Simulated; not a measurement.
A set of 12 reactions (ligand exchange), with CCSD(T)/CBS values in kJ/mol:

```tsv
reaction	ΔE
`CB(C)[SiH3]` + `CSCS` → `CSCS[SiH3]` + `CBC`	-78.0
`[OH][GeH2][SiH2]S` + H₂Se → `S[SiH2][SeH]` + `[OH][GeH3]`	-46.7
`[SiH3]B[SiH2][SiH3]` + `OBS` → `OBS[SiH3]` + `B[SiH2][SiH3]`	-57.7
`[SiH3]B[SiH2][SiH3]` + `N=C(O)F` → `N=C(F)O[SiH3]` + `B[SiH2][SiH3]`	-71.9
`B[CH](B)[AlH2]` + `OC=S` → `[AlH2][O]C=S` + `BCB`	-60.4
`[GaH2][SeH]` + `NB1CS1` → `[GaH2][NH]B1CS1` + H₂Se	60.3
`N[SiH2]CCF` + `N[SiH2]S` → `N[SiH2]S[SiH2]N` + `CCF`	-88.2
`[OH][Ga]([F])[F]` + HBr → `[F][Ga]([F])[Br]` + H₂O	-67.7
`OC(=S)[O][GeH3]` + `NC(=O)S` → `O=C(S)[NH][GeH3]` + `OC(O)=S`	5.8
`C#[C][Hf]([F])([F])[F]` + HI → `[F][Hf]([F])([F])[I]` + `C#C`	-115.1
`C[B](F)[GeH3]` + `[NH2][GeH3]` → `[GeH3][NH][GeH3]` + `CBF`	-20.9
`C[O][In]([Cl])[Cl]` + `[SiH3]N[SiH3]` → `[SiH3][N]([SiH3])[In]([Cl])[Cl]` + CH₃OH	-13.8
```

Program: an electronic-structure code. Geometries: PBE0-D4/def2-TZVP. ΔE: electronic, gas phase. CCSD(T)/CBS is the MP2 limit (def2-TZVPP, def2-QZVPP) plus CCSD(T) − MP2 in def2-TZVPP, frozen cores. This one scheme is used for every species. Functionals use def2-TZVPP. B3LYP here is the variant with VWN-RPA as its local correlation; programs differ in this. def2 core potentials past Kr. For Br, Ga, Ge, Hf, I, In, Se outer-core shells are correlated without core-valence functions, which leaves a few kJ/mol of doubt a bond. Scalar relativity is left out up to krypton. Each species was taken in one conformer, which may not be the lowest. Close contacts that the SMILES don't draw, and that count in the energies: H···Al 2.01 Å in `B[CH](B)[AlH2]`.

**Question.** Give the mean, mean absolute and largest difference (level minus CCSD(T)/CBS, kJ/mol) for: PBE-D4, PBE0-D4, B3LYP-D4, ωB97M-V, B2PLYP, B3LYP, SCS-MP2/def2-TZVPP, CCSD/def2-TZVPP, CCSD(T)/def2-TZVPP, HF/def2-QZVPP, SCS-MP2/def2-QZVPP, HF/CBS(def2), MP2/CBS(def2), CCSD/CBS(def2). (Estimate.)

**Answer.** The program gave:
```tsv
level	mean	mean absolute	largest
PBE-D4	9.7	10.4	25.8
PBE0-D4	5.5	6.9	18.7
B3LYP-D4	2.3	4.3	10.7
ωB97M-V	1.7	2.1	6.8
B2PLYP	1.1	4.6	13.8
B3LYP	4.6	7.3	22.2
SCS-MP2/def2-TZVPP	-3.2	5.7	-12.5
CCSD/def2-TZVPP	0.8	4.0	-10.9
CCSD(T)/def2-TZVPP	1.4	2.9	7.0
HF/def2-QZVPP	-7.3	14.6	-56.9
SCS-MP2/def2-QZVPP	-4.2	5.5	-12.1
HF/CBS(def2)	-7.3	14.7	-57.0
MP2/CBS(def2)	-5.0	5.2	-10.9
CCSD/CBS(def2)	-0.6	2.0	-9.1
```

The largest T1 diagnostic in the set is 0.018, for `[AlH2][O]C=S` (customary mark 0.02).

CCSD(T)/CBS is a level of theory with its own doubt, and the functionals carry their triple-zeta basis error, so these figures describe this set and don't rank the functionals.

Wall-clock times of runs on species here (2 to 13 atoms): PBE-D4/def2-TZVPP single point (45 runs), 0.25 to 6 s each on 2 to 4 threads, plus one NVIDIA H100 GPU for 2 of the runs; B97M-V/def2-TZVPP single point (40 runs), 0.55 to 16 s each on 2 to 4 threads, plus one NVIDIA H100 GPU for one of the runs; MP2/def2-QZVPP single point (35 runs), 4.2 to 57 s each on 2 to 4 threads, plus one NVIDIA H100 GPU for 3 of the runs; PBE0-D4/def2-TZVP vibrational analysis (40 runs), 0.8 s to 3.7 min each on 2 to 4 threads, plus one NVIDIA H100 GPU for 2 of the runs. They ran on various AMD EPYC, Arm Neoverse and Intel Xeon processors (where recorded). Some hosts and some GPUs were shared, and the program was a development build.
